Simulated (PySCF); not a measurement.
## Removing an electron from Ag(py)(SiH3)

Species: Ag(py)(SiH3), C5H8AgNSi (singlet state).
Cartesian coordinates in Å at the PBE0-D3(BJ)/def2-SVP level; atoms count from 1:
```xyz
16
C5H8AgNSi angstrom
Ag     0.024    0.007   -1.916
N      0.013   -0.008    0.324
C     -1.095    0.320    0.997
C     -1.156    0.319    2.386
C     -0.017   -0.037    3.104
C      1.138   -0.378    2.403
C      1.106   -0.350    1.013
H     -1.966    0.594    0.396
H     -2.083    0.594    2.891
H     -0.028   -0.049    4.196
H      2.054   -0.665    2.922
H      1.991   -0.611    0.425
Si     0.000    0.049   -4.307
H      1.312    0.454   -4.927
H     -1.005    1.004   -4.895
H     -0.324   -1.277   -4.944
```

Level: CAM-B3LYP/def2-SVPD (PySCF). Frontier orbitals with their largest atomic shares (Löwdin; up to four atoms above 4 %):

```json
{"orbital": "HOMO−3", "ε (eV)": "-9.52", "main atoms": "Ag1 56 %, N2 21 %, Si13 6 %, C3 4 %"}
{"orbital": "HOMO−2", "ε (eV)": "-9.41", "main atoms": "Si13 36 %, H15 23 %, H14 21 %, Ag1 16 %"}
{"orbital": "HOMO−1", "ε (eV)": "-9.37", "main atoms": "Si13 34 %, H16 28 %, Ag1 18 %, H14 10 %"}
{"orbital": "HOMO", "ε (eV)": "-6.97", "main atoms": "?"}
{"orbital": "LUMO", "ε (eV)": "-0.97", "main atoms": "C5 24 %, N2 22 %, C7 12 %, C3 12 %"}
{"orbital": "LUMO+1", "ε (eV)": "-0.42", "main atoms": "C6 19 %, C4 19 %, C3 18 %, C7 18 %"}
{"orbital": "LUMO+2", "ε (eV)": "0.58", "main atoms": "Ag1 26 %, C6 9 %, C4 9 %, C5 8 %"}
```

What vertical ionisation energy does ΔSCF give, and how far is −ε(HOMO) from it?

ΔSCF: 7.71 eV (744 kJ/mol; threshold wavelength 161 nm); ⟨S²⟩ of the doublet left behind is 0.754, against 0.75 for a pure doublet. −ε(HOMO) is 6.97 eV, 0.74 eV below it. In exact Kohn–Sham theory the two would be equal; CAM-B3LYP (range-separated hybrid) falls short of its own ΔSCF value by 10 %. Holes in the HOMO−1 and HOMO−2 were tried too where these lie within 1.2 eV of the HOMO; the lowest converged state counts.

On which atoms does the HOMO lie?

Si13 (silicon bonded to Ag and 3 H) 41 %, Ag1 (silver bonded to N and Si) 38 %, H14 (hydrogen on silicon) 6 %, H15 (hydrogen on silicon) 6 %. The HOMO−1 lies 2.40 eV lower.

And the vertical electron affinity, the fundamental gap, Mulliken's electronegativity and the hardness (with the factor ½)?

EA = 0.36 eV by ΔSCF (−ε(LUMO) = 0.97 eV). IE − EA = 7.35 eV against an orbital gap of 6.00 eV; (IE + EA)/2 = 4.04 eV; (IE − EA)/2 = 3.67 eV. Parr's electrophilicity index (IE + EA)²/[8(IE − EA)] is 1.11 eV.

What kinetic energy would electrons from this vertical process carry with He II light (40.814 eV)?

40.81 − 7.71 = 33.10 eV.

How many of the 10 lowest singlet excitations (vertical TDDFT, same level) lie below the ionisation energy?

All 10; they run from 3.95 to 6.41 eV.

Isolated species at its PBE0-D3(BJ)/def2-SVP geometry, gas phase. Atoms past krypton carry effective core potentials; spin–orbit coupling is left out.

The run behind these numbers computed excited states and ΔSCF ions as well. Hardware: Arm Neoverse V1, one thread, shared host with 32 logical CPUs at a one-minute load of 16. Cost: 3.5 min (with the writing of density and orbital grids), 1.5 GiB resident at most.
